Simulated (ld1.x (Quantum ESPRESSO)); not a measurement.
Pseudopotential generation for lithium (Li): TM, PBE, scalar-relativistic.

ld1.x (Quantum ESPRESSO) 7.5 was run on this input:

```
&input
   title='Li', zed=3., rel=1, dft='PBE', iswitch=3,
   config='[He] 2s1 2p0 3d-2',
   nld=3, rlderiv=4.55, eminld=-6.0, emaxld=5.0, deld=0.02
 /
 &inputp
   pseudotype=2, tm=.true., lloc=0,
   nlcc=.false.,
   file_pseudopw='Li.UPF', file_wfcaegen='ae.wfc', file_wfcncgen='nc.wfc', file_beta='beta', file_chi='chi'
 /
3
2P  2  1   0.00   0.00  4.20  4.20  0.0
3D  3  2  -2.00   0.15  4.00  4.00  0.0
1S  1  0   2.00   0.00  0.55  0.55  0.0
 &test
   configts(1)='1s2 2s1 2p0'
 /
```

Command:

```bash
ld1.x < Li.in > Li.out
```

Resulting log (shortened: banner, matrices, multipoles, cross overlaps and the repeated all-electron block are left out):

```
Program LD1 v.7.5
     --------------------------- All-electron run ----------------------------

     Li
     scalar relativistic calculation

     atomic number is  3.00
     dft =PBE   lsd =0 sic =0 latt =0  beta=0.20 tr2=1.0E-14
     Exchange-correlation= PBE
                           (   1   4   3   4   0   0   0)
     mesh =1017 r(mesh) =  99.62247 a.u. xmin = -7.00 dx = 0.01250
     1 Ry =  13.60569312 eV, c = 137.03599908

     n l     nl                  e(Ry)          e(Ha)          e(eV)
     1 0     1S 1( 2.00)        -3.8112        -1.9056       -51.8546
     2 0     2S 1( 1.00)        -0.2113        -0.1056        -2.8742
     2 1     2P 1( 0.00)        -0.0801        -0.0401        -1.0900

     final scf error:  3.9E-15 reached in  30 iterations

     Etot =     -14.904546 Ry,      -7.452273 Ha,    -202.786677 eV

     Ekin =      14.808355 Ry,       7.404177 Ha,     201.477929 eV
     Encl =     -34.203215 Ry,     -17.101608 Ha,    -465.358450 eV
     Eh   =       8.064463 Ry,       4.032231 Ha,     109.722603 eV
     Exc  =      -3.574148 Ry,      -1.787074 Ha,     -48.628759 eV

     normalization and overlap integrals

     s(1S/1S) =  1.000000  <r> =   0.5819  <r2> =    0.4657  r(max) =   0.3593
     s(2S/2S) =  1.000000  <r> =   3.9071  <r2> =   18.2004  r(max) =   3.1233
     s(2P/2P) =  1.000000  <r> =   5.0407  <r2> =   31.4579  r(max) =   3.8148

     ------------------------ End of All-electron run ------------------------

     --------------------- Generating NC pseudopotential ---------------------

      Generating local pot.: lloc=0, matching radius rcloc =   0.5500

      Wfc   2P  rcut= 4.164  Using Troullier-Martins method

      Wfc   3D  rcut= 3.961  Using Troullier-Martins method

     ------------------- End of pseudopotential generation -------------------

     Computing logarithmic derivative in   4.57294
     Computing logarithmic derivative in   4.57294
     Computing the partial wave expansion
       no projector for channel:   0
     R is outside the sphere for l=    1 j= 0.00
     R is outside the sphere for l=    2 j= 0.00

     ---------------------- Testing the pseudopotential ----------------------

     Li
     scalar relativistic calculation

     atomic number is  3.00   valence charge is  3.00
     dft =PBE   lsd =0 sic =0 latt =0  beta=0.20 tr2=1.0E-14
     mesh =1017 r(mesh) =  99.62247 xmin = -7.00 dx = 0.01250

     n l     nl             e AE (Ry)        e PS (Ry)    De AE-PS (Ry)
     1 0     1S   1( 2.00)       -3.81124       -3.81134        0.00010
     2 0     2S   1( 1.00)       -0.21125       -0.21098       -0.00027
     2 1     2P   1( 0.00)       -0.08011       -0.08011        0.00000

     eps = 7.3E-15  iter = 21

     Etot =     -14.904546 Ry,      -7.452273 Ha,    -202.786677 eV
     Etotps =   -14.868625 Ry,      -7.434313 Ha,    -202.297954 eV

     Ekin =      13.967656 Ry,       6.983828 Ha,     190.039643 eV
     Encl =     -33.316661 Ry,     -16.658330 Ha,    -453.296260 eV
     Ehrt =       8.023888 Ry,       4.011944 Ha,     109.170553 eV
     Ecxc =      -3.543509 Ry,      -1.771754 Ha,     -48.211890 eV

     ---------------------- End of pseudopotential test ----------------------
```

Generation and configuration tests took about 0.8 s on one core of a shared server CPU.
